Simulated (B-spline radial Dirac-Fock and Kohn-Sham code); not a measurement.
# Auger decay of the 2p1/2 hole in No⁺

System: nobelium as No⁺, configuration [Rn] 5f14 7s1.

Method: independent-particle rates on relativistic LDA orbitals of the hole state (multipoles up to L = 3, Coulomb Auger matrix elements, transition energies from Dirac-Fock). Computed with a B-spline atomic structure program. Kinetic energies are configuration averages from the vacuum level; the two-hole energies are estimated from single-hole states.

| transition | kinetic energy (eV) | width (meV) | share (%) |
| --- | --- | --- | --- |
| L2-L3M3 | 551.7 | 207 | 3.6 |
| L2-L3M4 | 1207.5 | 1260 | 21.9 |
| L2-L3M5 | 1508.3 | 268 | 4.6 |
| L2-L3N2 | 4434.9 | 277 | 4.8 |
| L2-L3N4 | 5189.2 | 266 | 4.6 |
| L2-M1M2 | 13227.9 | 174 | 3.0 |
| L2-M2M2 | 13646.7 | 170 | 3.0 |
| L2-M2M3 | 15195.7 | 374 | 6.5 |
| L2-M2M4 | 15876.8 | 157 | 2.7 |
| L2-M2M5 | 16151.7 | 211 | 3.6 |
| L2-M3M4 | 17402.5 | 173 | 3.0 |
| L2-M4M4 | 18070.8 | 114 | 2.0 |
| L2-M4M5 | 18357.3 | 452 | 7.8 |
| L2-M2N3 | 19484.7 | 100 | 1.7 |
| L2-M4N5 | 22091.3 | 110 | 1.9 |
| L2-M5N4 | 22301.4 | 80.7 | 1.4 |

Coster-Kronig rates are the weakest part of this model and often come out 1.5 to 2.5 times too large. The listed channels hold 76 % of the non-radiative rate. Summed by principal shells, of 5.78 eV in all: LMM 33.0 %, LLM 30.1 %, LMN 15.3 %, LLN 12.2 %, LMO 3.6 %, LLO 2.8 %.
